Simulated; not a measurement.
Species: the actinium ion Ac74+. Configuration: [Ne] 3s2 3p3. Calculated with a radial shooting solver on a logarithmic mesh with Libxc functionals: Dirac Kohn-Sham, exchange-only PBE, spin-unpolarised, spherical densities, finite nucleus; open shells fill j = l - 1/2 first; Fermi nuclear charge, rms radius 5.6697 fm. Some entries of the table are withheld. Estimate them.

orbital  occ.  eigenvalue (hartree)  <r> (bohr)
1s1/2       2             -4171.135         (1)
2s1/2       2             -961.5527         (2)
2p1/2       2             -938.5320     0.04781
2p3/2       4             -816.5018     0.05732
3s1/2       2             -385.9684      0.1443
3p1/2       2             -377.4562      0.1346
3p3/2       1             -344.5266      0.1489
3d3/2       0                   (3)      0.1266
3d5/2       0                   (4)      0.1310
4s1/2       0             -204.8838      0.2710

Answer. 
(1) 1s1/2 <r> (bohr): 0.01433
(2) 2s1/2 <r> (bohr): 0.05886
(3) 3d3/2 eigenvalue (hartree): -333.8003
(4) 3d5/2 eigenvalue (hartree): -326.4525

Cost: the calculation behind this took 0.05 s of wall time on one thread (processor not recorded).
